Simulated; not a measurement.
Reactions of `F[SiH]1CB1[SiH3]`.

Isolated molecules relaxed with PBE0-D4/def2-TZVP; ΔE leaves out vibrations. CCSD(T)/CBS adds triple-zeta CCSD(T) − MP2 to the extrapolated MP2 energy (def2 sets, frozen cores). This one scheme is used for every species, atoms too. Open shells (•) are unrestricted, without spin–orbit coupling. Spin–orbit coupling would lower the free atoms: a little for B, C, F, Si. For Ga outer-core shells are correlated without core-valence functions, so the limit isn't a true one: a few kJ/mol of doubt a bond, and 10 to 20 or more in all where bonds break to atoms. Scalar relativity is left out up to krypton. Each species was taken in one conformer, which may not be the lowest.

(1) Order these by ΔE at CCSD(T)/CBS, lowest first. (An estimate is asked.)
A. `F[SiH]1CB1[SiH3]` → `F[SiH]1BC1` + `[SiH2]`
B. `F[SiH]1CB1[SiH3]` + SiH₄ → `[SiH3]B1C[SiH]1[SiH3]` + H–F
C. `F[SiH]1CB1[SiH3]` → B• + C• + F• + 6 H• + 2 Si•
D. `F[SiH]1CB1[SiH3]` + `[OH][Al]([OH])[F]` → `[OH][Al]([F])[O][SiH3]` + `F[SiH]1BC1`
E. `F[SiH]1CB1[SiH3]` + `[OH][Ga]([OH])[Cl]` → `[OH][Ga]([Cl])[O][SiH3]` + `F[SiH]1BC1`
F. `F[SiH]1CB1[SiH3]` + `N=CCl` → `[SiH3]/N=C/Cl` + `F[SiH]1BC1`
G. `F[SiH]1CB1[SiH3]` + `COB(O)O` → `COB(O)O[SiH3]` + `F[SiH]1BC1`
H. `F[SiH]1CB1[SiH3]` + H₂ → `F[SiH]1BC1` + SiH₄

Largest T1 diagnostic: 0.015, for `[SiH3]B1C[SiH]1[SiH3]`.

Answers

(1) D (-88.7 kJ/mol), E (-79.6 kJ/mol), G (-57.7 kJ/mol), F (-26.4 kJ/mol), H (-1.4 kJ/mol), B (+118.5 kJ/mol), A (+254.6 kJ/mol), C (+3797.0 kJ/mol).

Wall-clock times of runs on species here (2 to 14 atoms): PBE0-D4/def2-TZVP relaxation (15 runs), 0.15 to 59 s each on 2 to 4 threads, plus one NVIDIA H100 GPU for 2 of the runs; PBE0-D4/def2-TZVP vibrational analysis (11 runs), 0.15 to 94 s each on 2 to 4 threads. They ran on various AMD EPYC and Arm Neoverse processors (where recorded). Some hosts and some GPUs were shared, and the program was a development build.
